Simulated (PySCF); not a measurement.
Match the calculated data to a structure.

All candidates are C7H12O.

- 1H NMR: chemical shifts (computed TMS as zero) by class: 4.51 (1 H), 3.64 (3 H), 2.24 (2 H), 2.16 (2 H), 1.63 (2 H), 1.51 (2 H) ppm [GIAO PBE0/pcSseg-1]
- Dipole: 0.74 D [PBE0/pcSseg-1]
- Rotational structure: rotational constants A, B, C: 4.206, 1.440, 1.131 GHz [GFN2-xTB]
- 13C NMR: chemical shifts (computed TMS as zero) by class: 164.6 (1 C), 96.7 (1 C), 55.0 (1 C), 32.3 (1 C), 28.1 (1 C), 26.8 (1 C), 26.7 (1 C) ppm [GIAO PBE0/pcSseg-1]
- NMR, other nuclei: isotropic shieldings of nuclei other than C and H, by class: 220 (1 O) ppm [GIAO PBE0/pcSseg-1]

Gas-phase values; electronic properties from PySCF, density fitting. Levels stand in brackets. The structure is a single GFN2-xTB conformer in the gas phase; no vibrational or solvent corrections. NMR classes are plain means over equivalent atoms (diastereotopic ones count apart unless rotation or inversion swaps them), as if these changed places fast.

Question: Which candidate is it?
A. `C[C@]12CC[C@H](CC1)O2`
B. `CC(=O)C(C)=C(C)C`
C. `C/C=C/C=C/OCC`
D. `C=CC(C)(C=C)OC`
E. `COC1=CCCCC1`

Answer: E. It is `COC1=CCCCC1`. Numbering: `[CH3:1][O:2][C:3]1=[CH:4][CH2:5][CH2:6][CH2:7][CH2:8]1`. Its formula, C7H12O, gives 2 degrees of unsaturation: 1 ring and 1 π bond in the structure found. 7 carbons fall into 7 classes; from least to most shielded: vinylic carbon bearing oxygen [C3] (164.6 ppm), alkene CH carbon [C4] (96.7 ppm), methoxy carbon [C1] (55.0 ppm), allylic carbon [C8] (32.3 ppm), allylic carbon [C5] (28.1 ppm), ring CH2 carbon [C7] (26.8 ppm), ring CH2 carbon [C6] (26.7 ppm). Hydrogen classes from least to most shielded: 1 H on an alkene CH carbon, C4 (4.51 ppm), 3 H on a methoxy carbon, C1 (3.64 ppm, a mean of values up to 0.6 ppm apart in this geometry), 2 H on an allylic carbon, C5 (2.24 ppm), 2 H on an allylic carbon, C8 (2.16 ppm), 2 H on a ring CH2 carbon, C7 (1.63 ppm), 2 H on a ring CH2 carbon, C6 (1.51 ppm). The other shieldings belong to: 220 ppm, ether oxygen [O2]. The optimised geometry has point group C1 and is an asymmetric top.

The others, at the same levels:
- `CC(=O)C(C)=C(C)C` fails: its computed 13C shifts are 204.0 (1 C), 158.9 (1 C), 135.6 (1 C), 32.3 (1 C), 26.2 (1 C), 26.0 (1 C), 18.4 (1 C) ppm, 1H shifts are 2.42 (3 H), 2.26 (3 H), 1.88 (3 H), 1.88 (3 H) ppm and rotational constant A is 2.957 GHz (against 4.206 GHz).
- `C/C=C/C=C/OCC` fails: its computed 13C shifts are 157.1 (1 C), 134.7 (1 C), 130.6 (1 C), 109.4 (1 C), 65.3 (1 C), 22.4 (1 C), 17.3 (1 C) ppm, 1H shifts are 6.79 (1 H), 6.08 (1 H), 5.68 (1 H), 5.38 (1 H), 3.72 (2 H), 1.90 (3 H), 1.40 (3 H) ppm and rotational constant A is 9.601 GHz (against 4.206 GHz).
- `C[C@]12CC[C@H](CC1)O2` fails: it has 5 carbon classes against 7; its computed 13C shifts are 85.3 (1 C), 79.2 (1 C), 39.3 (2 C), 35.4 (2 C), 23.2 (1 C) ppm, 1H shifts are 4.42 (1 H), 1.87 (2 H), 1.49 (3 H), 1.42 (2 H), 1.36 (2 H), 1.36 (2 H) ppm and rotational constant A is 3.212 GHz (against 4.206 GHz).
- `C=CC(C)(C=C)OC` fails: it has 5 carbon classes against 7; its computed 13C shifts are 155.9 (2 C), 121.6 (2 C), 84.0 (1 C), 53.0 (1 C), 25.5 (1 C) ppm, 1H shifts are 6.41 (2 H), 5.52 (2 H), 5.39 (2 H), 3.48 (3 H), 1.46 (3 H) ppm and rotational constant A is 2.554 GHz (against 4.206 GHz).

Each candidate is one conformer, not necessarily the lowest. Dipoles, sizes and rotational constants follow the conformer. The torsions of the flexible species, by atom-mapped SMILES:
- `[CH3:1][C:2](=[O:3])[C:4]([CH3:5])=[C:6]([CH3:7])[CH3:8]`: C1–C2–C4–C5 25°
- `[CH3:1]/[CH:2]=[CH:3]/[CH:4]=[CH:5]/[O:6][CH2:7][CH3:8]`: C2–C3–C4–C5 180°, C4–C5–O6–C7 0°, C5–O6–C7–C8 180°
- `[CH2:1]=[CH:2][C:3]([CH3:4])([CH:5]=[CH2:6])[O:7][CH3:8]`: C1–C2–C3–C4 80°, C2–C3–C5–C6 106°, C2–C3–O7–C8 180°

The conformers of `COC1=CCCCC1` and `C[C@]12CC[C@H](CC1)O2` aren't listed.

Timing: 7 timed runs behind this (inputs of 20 atoms) took 26 s to 1.9 min of wall time each (median 83 s), on one thread of various AMD EPYC, Arm Neoverse and Intel Xeon processors (where recorded). Some hosts were shared with other jobs.
